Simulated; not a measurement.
Reactions of CH$_{4}$BClS (`SCBCl`).

Computed with an electronic-structure code on PBE0-D4/def2-TZVP structures; ΔE is electronic, products minus reactants. CCSD(T)/CBS is the MP2 limit (def2-TZVPP, def2-QZVPP) plus CCSD(T) − MP2 in def2-TZVPP, frozen cores. This one scheme is used for every species. DFT in def2-TZVPP. Elements past krypton have def2 core potentials. For Ge, Se, Sn, Te outer-core shells are correlated without core-valence functions, which leaves a few kJ/mol of doubt a bond. Scalar relativity is left out up to krypton. One conformer a species, not always the lowest. Close contacts that the SMILES don't draw, and that count in the energies: S···B 2.15 Å in `CBCS`.

```csv
reaction,ωB97M-V (kJ/mol),r2SCAN-D4 (kJ/mol),CCSD(T)/CBS(def2) (kJ/mol)
`SCBCl` + `C[SeH]` → `C[Se]BCl` + CH₃SH,-72,-81,-79
`SCBCl` + `C[SiH](C)[GeH3]` → `CBCS` + `C[SiH](Cl)[GeH3]`,-30,-36,-30
`SCBCl` + H₂Te → `ClB[TeH]` + CH₃SH,-49,-59,-59
`SCBCl` + H–F → `FCBCl` + H₂S,38,36,51
`SCBCl` + H₂Se → `ClB[SeH]` + CH₃SH,-66,-74,-73
`SCBCl` + propene → `C/C=C\BCl` + CH₃SH,-23,-29,-23
`SCBCl` + `FCS` → `FCSCS` + `BCl`,46,45,43
`SCBCl` + `[OH][SnH3]` → `SC[O][SnH3]` + `BCl`,75,72,75
`SCBCl` + CH₃OH → `COBCl` + CH₃SH,-143,-145,-141
```

Largest T1 diagnostic: 0.014, for `SC[O][SnH3]`.

Wall-clock times of runs on species here: PBE0-D4/def2-TZVP vibrational analysis (20 runs), 1.2 s to 3.7 min each. They ran on 2 to 4 threads of various AMD EPYC, Arm Neoverse and Intel Xeon processors (where recorded). Some shared hosts; development build.
